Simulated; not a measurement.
Results of a calculation; reference values are marked as such.
All-electron atom: the phosphorus ion P3+ in [He] 2s1 2p6 3s2 3p1 (not the ground configuration).

Code: a radial shooting solver on a logarithmic mesh with Libxc functionals. Model: scalar-relativistic Kohn-Sham, PBE, spin-polarised, spherical densities, finite nucleus; open shells are filled with parallel spins first; Fermi nuclear charge, rms radius 3.1889 fm.

Energy parts (eV):
total: -9061.225
kinetic: 9091.761
electron-nucleus: -21016.210
Hartree: 3437.213
exchange-correlation: -573.989

Orbitals (lengths in bohr, moments of r in powers of bohr; r(max) is where P^2 peaks):
| orbital | occ. | eigenvalue (eV) | r(max) | <r> | <r^4> |
|---|---|---|---|---|---|
| 1s up | 1 | -2155.523 | 0.06759 | 0.1035 | 0.0005381 |
| 1s down | 1 | -2153.373 | 0.06762 | 0.1035 | 0.0005380 |
| 2s up | 1 | -234.7352 | 0.4134 | 0.5068 | 0.1670 |
| 2s down | 0 | -230.6303 | 0.4140 | 0.5086 | 0.1701 |
| 2p up | 3 | -186.2557 | 0.3477 | 0.4670 | 0.1562 |
| 2p down | 3 | -182.4886 | 0.3473 | 0.4684 | 0.1591 |
| 3s up | 1 | -51.1905 | 1.395 | 1.570 | 12.20 |
| 3s down | 1 | -49.2167 | 1.398 | 1.583 | 12.72 |
| 3p up | 1 | -40.2532 | 1.485 | 1.697 | 17.70 |
| 3p down | 0 | -38.4317 | 1.491 | 1.717 | 18.79 |
| 3d up | 0 | -25.3765 | 1.594 | 1.942 | 35.37 |
| 3d down | 0 | -23.7843 | 1.621 | 1.998 | 40.09 |
| 4s up | 0 | -18.9857 | 3.369 | 3.531 | 277.1 |

The highest occupied level is 3p up at -40.253 eV. The configuration is held as typed, so some empty levels lie below it. The electron density at the nucleus is 2328 e/bohr^3 (large components only). Spin moment in Bohr magnetons: 2.

Run time: the calculation behind this took 0.17 s on one thread (processor not recorded).
